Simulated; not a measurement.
The numbers below are computed, except where a source is named.
Species: Th. Configuration: [Rn] 6d2 7s2.

Code: a radial shooting solver on a logarithmic mesh with Libxc functionals. Model: scalar-relativistic Kohn-Sham, PBE, spin-polarised, spherical densities, finite nucleus; open shells are filled with parallel spins first (spin-orbit coupling, left out, can overturn this in heavy ions); Fermi nuclear charge, rms radius 5.7848 fm.

Energy parts (hartree):
| part | energy |
|---|---|
| total | -26433.4812 |
| kinetic | 30776.9653 |
| electron-nucleus | -66630.7545 |
| Hartree | 9873.5846 |
| exchange-correlation | -453.2766 |

Orbitals (lengths in bohr, moments of r in powers of bohr; r(90%) holds 90 % of the orbital's charge):
orbital  occ.  eigenvalue (hartree)  r(90%)      <r^2>      <r>
1s up       1             -4039.117  0.0261  0.0002786  0.01410
1s down     1             -4039.117  0.0261  0.0002786  0.01410
2s up       1             -749.0873  0.0924   0.004174  0.05924
2s down     1             -749.0863  0.0924   0.004174  0.05924
2p up       3             -627.3395  0.0897   0.003689  0.05487
2p down     3             -627.3386  0.0897   0.003689  0.05487
3s up       1             -187.7577   0.224    0.02673   0.1528
3s down     1             -187.7573   0.224    0.02673   0.1528
3p up       3             -153.7422   0.234    0.02843   0.1565
3p down     3             -153.7418   0.234    0.02843   0.1565
3d up       5             -123.1177   0.220    0.02364   0.1422
3d down     5             -123.1170   0.220    0.02364   0.1422
4s up       1             -47.20337   0.475     0.1242   0.3318
4s down     1             -47.20255   0.475     0.1242   0.3318
4p up       3             -36.07455   0.515     0.1442   0.3565
4p down     3             -36.07379   0.515     0.1442   0.3565
4d up       5             -24.49802   0.549     0.1581   0.3707
4d down     5             -24.49709   0.549     0.1581   0.3707
4f up       7             -12.10414   0.576     0.1610   0.3702
4f down     7             -12.10312   0.576     0.1610   0.3702
5s up       1             -10.39350   0.985     0.5437   0.6976
5s down     1             -10.39047   0.985     0.5437   0.6976
5p up       3              -7.00190    1.12     0.6908   0.7848
5p down     3              -6.99915    1.12     0.6909   0.7848
5d up       5              -3.33864    1.35     0.9795   0.9287
5d down     5              -3.33623    1.35     0.9787   0.9285
6s up       1              -1.68626    2.18      2.644    1.539
6s down     1              -1.67330    2.17      2.616    1.531
6p up       3              -0.86608    2.71      3.992    1.885
6p down     3              -0.84157    2.69      3.932    1.870
6d up       2              -0.12709    4.80      11.35    3.107
6d down     0              -0.09338    5.06      12.35    3.215
7s up       1              -0.17267    5.83      18.12    4.010
7s down     1              -0.14545    6.08      19.51    4.152

The highest occupied level is 6d up at -3.458 eV. Spin moment in Bohr magnetons: 2.

Cost: the run behind this took 0.24 s of wall time on one thread (processor not recorded).
